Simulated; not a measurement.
The numbers below are computed, except where a source is named.
Task: Ionisation of the hassium ion Hs3+, [Rn] 5f14 6d4 7s1, to [Rn] 5f14 6d4 as the strength of local exchange is varied. Level of theory: scalar-relativistic Kohn-Sham, Slater X-alpha exchange (alpha = 2/3 is LDA exchange), no correlation, spin-polarised, spherical densities, finite nucleus; open shells are filled with parallel spins first (spin-orbit coupling, left out, can overturn this in heavy ions); Fermi nuclear charge, rms radius 5.97 fm (estimated from 0.836 A^(1/3) + 0.57 fm) (a radial shooting solver on a logarithmic mesh with Libxc functionals).

alpha  E(Hs3+) (hartree)  exchange (hartree)  IE (eV)  -e of the level emptied (eV)  <r> of it (bohr)
0.617        -42445.9350           -558.3020   37.813                   33.348 (7s)             2.384
0.667        -42491.7335           -604.2140   38.525                   34.059 (7s)             2.365
0.829        -42640.4696           -753.6564   40.868                   36.406 (7s)             2.307
0.832        -42643.2290           -756.4337   40.912                   36.450 (7s)             2.306
0.913        -42717.8020           -831.5582   42.105                   37.650 (7s)             2.278
?            -42639.5498           -752.7307   40.853                   36.392 (7s)             2.307

Which alpha was used in the last row?

Result: alpha = 0.828. NIST Atomic Spectra Database: 37.7 +/- 0.5 eV (semi-empirical). The central value is not met in this range of alpha. Open shells are spherical and high-spin; term and fine-structure splittings are not resolved. Spin-orbit splitting is averaged out at the scalar-relativistic level.

Time and hardware: 12 timed runs behind this took 0.51 to 0.66 s of wall time each (median 0.55 s), on one thread (processor not recorded).
